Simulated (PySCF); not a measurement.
prop-2-enoxyboronic acid (C₃H₇BO₃), SMILES C=CCOB(O)O. Heavy atoms are numbered as in [CH2:1]=[CH:2][CH2:3][O:4][B:5]([OH:6])[OH:7]. Hydrogens are named by the atom that carries them.

Geometry: B3LYP-D3(BJ)/def2-SVP. One conformer was computed; it need not be the lowest.

All values below come from PySCF with PBE/def2-TZVP.

ESP charges are fitted to the potential on shells at 1.4 to 2.0 van der Waals radii. Atomic charges (e), one atom of each kind:

| atom | IAO | Löwdin | Mulliken | meta-Löwdin | ESP fit |
|---|---|---|---|---|---|
| C1 (CH2) | -0.32 | -0.21 | … | -0.26 | -0.53 |
| C2 (CH) | -0.14 | -0.20 | -0.14 | -0.11 | 0.00 |
| C3 (CH2) | -0.07 | -0.27 | … | -0.01 | 0.00 |
| O4 | -0.41 | 0.36 | -0.27 | -0.39 | -0.42 |
| B5 | 0.57 | -1.17 | … | 0.51 | 0.71 |
| O6 (OH) | -0.57 | 0.19 | -0.40 | -0.53 | -0.69 |
| H on C1 | 0.15 | 0.12 | … | 0.13 | 0.20 |
| H on C2 | 0.15 | 0.15 | 0.12 | 0.12 | 0.13 |
| H on C3 | 0.15 | 0.14 | … | 0.12 | 0.09 |
| H on O6 | 0.37 | 0.21 | 0.32 | 0.36 | 0.43 |

Task: Some entries are withheld; supply them. (Estimate from the structure and the level; the computed values follow.)

Result: 
- C1 (CH2), Mulliken: -0.26
- C3 (CH2), Mulliken: 0.04
- B5, Mulliken: 0.25
- H on C1, Mulliken: 0.12
- H on C3, Mulliken: 0.09

Computed Mayer and Wiberg (Löwdin basis) orders of the bonds:
```tsv
bond	Mayer	Wiberg
C1–C2	1.94	2.19
C2–C3	1.03	1.24
C3–O4	0.95	1.35
O4–B5	1.27	1.82
B5–O6	1.34	1.98
B5–O7	1.31	1.96
```
